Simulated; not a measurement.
The numbers below are computed, except where a source is named.
K18+, configuration 1s1 (the NIST ground configuration). Code: a radial shooting solver on a logarithmic mesh with Libxc functionals. Model: non-relativistic Kohn-Sham, exchange-only r2SCAN, spin-unpolarised, spherical densities, point nucleus; meta-GGA in the generalised Kohn-Sham scheme; without spin polarisation the odd electron is poorly described.

Normalised radial functions P(r) = r R(r), r in bohr:

| r | 1s | 2p |
|---|---|---|
| 0.006744 | 0.9795 | 0.0135 |
| 0.008106 | 1.1473 | 0.0193 |
| 0.009822 | 1.3456 | 0.0279 |
| 0.01181 | 1.5576 | 0.0395 |
| 0.01431 | 1.7997 | 0.0567 |
| 0.0172 | 2.0477 | 0.0797 |
| 0.02067 | 2.3042 | 0.1114 |
| 0.02504 | 2.5694 | 0.1569 |
| 0.0301 | 2.8055 | 0.2160 |
| 0.03648 | 3.0122 | 0.2986 |
| 0.04384 | 3.1483 | 0.4023 |
| 0.0527 | 3.1993 | 0.5344 |
| 0.06386 | 3.1379 | 0.7059 |
| 0.07676 | 2.9543 | 0.9027 |
| 0.093 | 2.6323 | 1.1364 |
| 0.1118 | 2.2180 | 1.3743 |
| 0.1344 | 1.7401 | 1.6031 |
| 0.1628 | 1.2323 | 1.7966 |
| 0.1957 | 0.7964 | 1.8982 |
| 0.2371 | 0.4418 | 1.8773 |
| 0.285 | 0.2154 | 1.7190 |
| 0.3426 | 0.0876 | 1.4459 |
| 0.4151 | 0.0271 | 1.0931 |
| 0.499 | 0.0067 | 0.7437 |
| 0.6046 | 0.0011 | 0.4252 |
| 0.7268 | 0.0001 | 0.2066 |
| 0.8736 | 0.0000 | 0.0805 |

1s: eigenvalue -4760.3 eV, 0 radial nodes, <r> = 0.0793 bohr, 90 % of the charge inside 0.141 bohr. 2p (empty): eigenvalue -1088.5 eV, 0 radial nodes, <r> = 0.269 bohr, 90 % of the charge inside 0.435 bohr.

The run behind this took 0.02 s on one thread of Arm Neoverse N1. The host was shared, so the time is rough.
